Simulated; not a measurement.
Reaction (ligand exchange at a Zn–C bond): `C[CH2][Zn][CH3]` + `C#CO` → `C#C[O][Zn][CH3]` + `CC`

Calculated with an electronic-structure code (gas phase, PBE0-D4/def2-TZVP geometries, no zero-point term in ΔE). CCSD(T)/CBS is the MP2 limit (def2-TZVPP, def2-QZVPP) plus CCSD(T) − MP2 in def2-TZVPP, frozen cores. This one scheme is used for every species. DFT in def2-TZVPP. Scalar relativity is left out up to krypton. Each species was taken in one conformer, which may not be the lowest.

```csv
level,ΔE (kJ/mol)
r2SCANh-D4,-123.7
CAM-B3LYP,-125.3
HF/def2-TZVPP,-147.4
MP2/def2-QZVPP,-120.7
```

What does CCSD(T)/CBS give? (An estimate is asked.)

The calculation gave: -120.7 kJ/mol. The listed levels differ from it by -3.0, -4.6, -26.7, 0.0 kJ/mol.

Largest T1 diagnostic among the species: 0.016.

From BLYP to BHLYP (50 % exact exchange), in def2-TZVPP and without D4, ΔE moves by −9.9 kJ/mol. In def2-TZVPP, CCSD(T) changes the Hartree–Fock value by +26.4 kJ/mol (the triples alone add +2.5 kJ/mol) and MP2 changes it by +27.6 kJ/mol.

CCSD(T)/CBS has its own doubt, a few kJ/mol, so smaller differences from it don't rank the levels.

Wall times of runs on species here (5 to 12 atoms): PBE0-D4/def2-TZVPP single point (4 runs), 0.45 to 11 s each; CCSD(T)/def2-QZVPP single point (2 runs), 33 s to 4.8 min each. They ran on 2 to 4 threads of AMD EPYC 7R13 or Arm Neoverse V2 (where recorded). Some hosts were shared, so the times are rough. The program was a development build.
